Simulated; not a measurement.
Reactions of CH4Cl2SSi, SMILES `S[SiH](Cl)CCl`.

Isolated molecules relaxed with PBE0-D4/def2-TZVP; ΔE leaves out vibrations. CBS: MP2 limit from def2 TZ/QZ plus the TZ coupled-cluster correction, frozen cores. This one scheme is used for every species. Functionals use def2-TZVPP. Triplets are unrestricted, without spin–orbit coupling. For Br, Ga outer-core shells are correlated without core-valence functions, which leaves a few kJ/mol of doubt a bond. Scalar relativity is left out up to krypton. Each species was taken in one conformer, which may not be the lowest.

| reaction | HF/CBS(def2) (kcal/mol) | ωB97X-V (kcal/mol) | PBE0-D4 (kcal/mol) |
| --- | --- | --- | --- |
| `S[SiH](Cl)CCl` + `OC[SiH](F)CF` → `O[SiH](S)CCl` + `FC[SiH](F)CCl` | -10.7 | -9.5 | -8.7 |
| `S[SiH](Cl)CCl` + `[CH3][Al]([Br])[Br]` → `C[SiH](S)CCl` + `[Cl][Al]([Br])[Br]` | -13.0 | -11.6 | -11.2 |
| `S[SiH](Cl)CCl` + H–F → `FC[SiH](S)Cl` + HCl | 6.2 | 8.6 | 10.3 |
| `S[SiH](Cl)CCl` + H₂S → `S[SiH](S)Cl` + `CCl` | -15.4 | -14.2 | -15.2 |
| `S[SiH](Cl)CCl` → `[CH2]` (triplet) + `S[SiH](Cl)Cl` | 38.0 | 77.6 | 74.5 |
| `S[SiH](Cl)CCl` + H₂ → `ClC[SiH2]Cl` + H₂S | 3.1 | 9.6 | 11.0 |
| `S[SiH](Cl)CCl` + `CCCC` → `CCCCCCl` + `S[SiH2]Cl` | 5.1 | 6.7 | 7.4 |
| `S[SiH](Cl)CCl` + NH₃ → `N[SiH](Cl)CCl` + H₂S | -3.9 | -1.2 | 0.6 |
| `S[SiH](Cl)CCl` + `[OH][GaH2]` → `S[SiH](Cl)[O][GaH2]` + `CCl` | -38.1 | -31.3 | -29.9 |
| `S[SiH](Cl)CCl` + H₂O → `OC[SiH](S)Cl` + HCl | 6.8 | 7.5 | 8.4 |

(1) Give the CCSD(T)/CBS values in the same order. (Estimate.)

Largest T1 diagnostic: 0.015, for `[OH][GaH2]`.

Answers

(1) The calculation gave: -10.6, -11.9, 12.1, -14.2, 75.0, 10.6, 7.1, -0.4, -31.1, 9.8 kcal/mol.

Wall times of runs on species here (2 to 17 atoms): PBE0-D4/def2-TZVPP single point (26 runs), 0.05 to 7.5 s each on 2 to 4 threads, plus one NVIDIA H100 GPU for one of the runs; PBE0-D4/def2-TZVP vibrational analysis (22 runs), 0.15 s to 5 min each on 2 to 4 threads. They ran on various AMD EPYC, Arm Neoverse and Intel Xeon processors (where recorded). Some hosts and some GPUs were shared with other jobs. The program was a development build.
